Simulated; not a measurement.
Reactions of `C[SiH2]B(N)Cl`.

Gas-phase electronic energies from the program, PBE0-D4/def2-TZVP geometries. CCSD(T)/CBS is the MP2 limit (def2-TZVPP, def2-QZVPP) plus CCSD(T) − MP2 in def2-TZVPP, frozen cores. This one scheme is used for every species. Double bonds are as drawn, so ΔE can hold a change between cis and trans. Functionals use def2-TZVPP. B3LYP here is the variant with VWN-RPA as its local correlation; programs differ in this. No spin–orbit coupling; open shells (•) take unrestricted orbitals. def2 core potentials past Kr. For As, Sn outer-core shells are correlated without core-valence functions, which leaves a few kJ/mol of doubt a bond. Scalar relativity is left out up to krypton. Each species was taken in one conformer, which may not be the lowest.

```json
{"reaction": "`C[SiH2]B(N)Cl` + H₂ → `C[SiH2]BCl` + NH₃", "B3LYP-D4 (kJ/mol)": "123", "HF/CBS(def2) (kJ/mol)": "99", "CCSD(T)/CBS(def2) (kJ/mol)": "118"}
{"reaction": "`C[SiH2]B(N)Cl` + `O[SiH3]` → `NB(Cl)O[SiH3]` + `C[SiH3]`", "B3LYP-D4 (kJ/mol)": "-131", "HF/CBS(def2) (kJ/mol)": "-156", "CCSD(T)/CBS(def2) (kJ/mol)": "-126"}
{"reaction": "`C[SiH2]B(N)Cl` + `O[AsH]O` → `NB(O)Cl` + `C[SiH2][AsH]O`", "B3LYP-D4 (kJ/mol)": "-145", "HF/CBS(def2) (kJ/mol)": "-156", "CCSD(T)/CBS(def2) (kJ/mol)": "-143"}
{"reaction": "`C[SiH2]B(N)Cl` → `N[B]Cl`• + `C[SiH2]`•", "B3LYP-D4 (kJ/mol)": "365", "HF/CBS(def2) (kJ/mol)": "274", "CCSD(T)/CBS(def2) (kJ/mol)": "385"}
{"reaction": "`C[SiH2]B(N)Cl` + `CBSCF` → `CBS[SiH2]C` + `NB(Cl)CF`", "B3LYP-D4 (kJ/mol)": "-101", "HF/CBS(def2) (kJ/mol)": "-114", "CCSD(T)/CBS(def2) (kJ/mol)": "-104"}
{"reaction": "`C[SiH2]B(N)Cl` + H–F → `C[SiH2]B(F)Cl` + NH₃", "B3LYP-D4 (kJ/mol)": "-7", "HF/CBS(def2) (kJ/mol)": "-21", "CCSD(T)/CBS(def2) (kJ/mol)": "-2"}
{"reaction": "`C[SiH2]B(N)Cl` + `F[CH2][SnH3]` → `NB(Cl)CF` + `C[SiH2][SnH3]`", "B3LYP-D4 (kJ/mol)": "-69", "HF/CBS(def2) (kJ/mol)": "-77", "CCSD(T)/CBS(def2) (kJ/mol)": "-68"}
{"reaction": "`C[SiH2]B(N)Cl` + `F/C=[C](\\F)[AlH2]` → `C[SiH2][B](N)[AlH2]` + `F/C=C(\\F)Cl`", "B3LYP-D4 (kJ/mol)": "212", "HF/CBS(def2) (kJ/mol)": "232", "CCSD(T)/CBS(def2) (kJ/mol)": "214"}
{"reaction": "`C[SiH2]B(N)Cl` + `BSCO` → `BS[SiH2]C` + `NB(Cl)CO`", "B3LYP-D4 (kJ/mol)": "-102", "HF/CBS(def2) (kJ/mol)": "-120", "CCSD(T)/CBS(def2) (kJ/mol)": "-107"}
{"reaction": "`C[SiH2]B(N)Cl` + `CB(O)[SiH2][SiH3]` → `C[SiH2]B(O)Cl` + `CB(N)[SiH2][SiH3]`", "B3LYP-D4 (kJ/mol)": "0", "HF/CBS(def2) (kJ/mol)": "1", "CCSD(T)/CBS(def2) (kJ/mol)": "0"}
```

Largest T1 diagnostic: 0.014, for `BSCO`.

Wall times of runs on species here (2 to 15 atoms): PBE0-D4/def2-TZVPP single point (28 runs), 0.05 to 4.1 s each on 2 to 4 threads; B3LYP-D4/def2-TZVPP single point (28 runs), 0.1 to 6.5 s each on 2 to 4 threads; CCSD(T)/def2-QZVPP single point (4 runs), 0.15 to 23 s each on 2 threads, plus one NVIDIA H100 GPU for one of the runs; PBE0-D4/def2-TZVP relaxation (28 runs), 0.15 s to 1.8 min each on 2 to 4 threads, plus one NVIDIA H100 GPU for one of the runs; PBE0-D4/def2-TZVP vibrational analysis (20 runs), 0.15 s to 4.5 min each on 2 to 4 threads; CCSD(T)/def2-TZVPP single point (28 runs), 0.1 s to 12 min each on 2 to 4 threads, plus one NVIDIA H100 GPU for one of the runs. They ran on various AMD EPYC, Arm Neoverse and Intel Xeon processors (where recorded). Some hosts and some GPUs were shared, and the program was a development build.
